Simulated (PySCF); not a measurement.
A calculated (r2SCAN, PySCF 2.14, cc-pVDZ-X2C, scalar relativity by spin-free X2C-1e) atom or ion has these occupied shells.

| shell | electrons | orbital energy (eV) | rms radius, mean of both spins (bohr) |
| --- | --- | --- | --- |
| 1s α | 1 | -124861.4 | 0.0145 |
| 1s β | 1 | -124861.4 | 0.0145 |
| 2s α | 1 | -23659.3 | 0.0589 |
| 2s β | 1 | -23659.2 | 0.0589 |
| 2p α | 3 | -19625.1 | 0.0560 |
| 2p β | 3 | -19625.0 | 0.0560 |
| 3s α | 1 | -6050.8 | 0.150 |
| 3s β | 1 | -6049.8 | 0.150 |
| 3p α | 3 | -4929.6 | 0.156 |
| 3p β | 3 | -4928.6 | 0.156 |
| 3d α | 5 | -3921.4 | 0.144 |
| 3d β | 5 | -3920.5 | 0.144 |
| 4s α | 1 | -1577.0 | 0.323 |
| 4s β | 1 | -1576.5 | 0.323 |
| 4p α | 3 | -1207.1 | 0.348 |
| 4p β | 3 | -1206.7 | 0.348 |
| 4d α | 5 | -826.05 | 0.365 |
| 4d β | 5 | -825.63 | 0.365 |
| 4f α | 7 | -440.70 | 0.361 |
| 4f β | 7 | -439.83 | 0.361 |
| 5s α | 1 | -354.02 | 0.665 |
| 5s β | 1 | -350.99 | 0.665 |
| 5p α | 3 | -237.94 | 0.747 |
| 5p β | 3 | -233.79 | 0.747 |
| 5d α | 5 | -112.57 | 0.880 |
| 5d β | 5 | -107.37 | 0.880 |
| 6s α | 1 | -50.939 | 1.49 |
| 6s β | 1 | -46.292 | 1.49 |
| 6p α | 3 | -23.143 | 1.87 |
| 6p β | 3 | -19.579 | 1.87 |
| 5f α | 7 | -2.021 | 1.54 |
| 6d α | 2 | -1.116 | 3.85 |

Task: Name the element and its charge.

Result: Am (americium, neutral), in [Rn] 5f7 6d2, high-spin 10F determinant (an excited configuration).
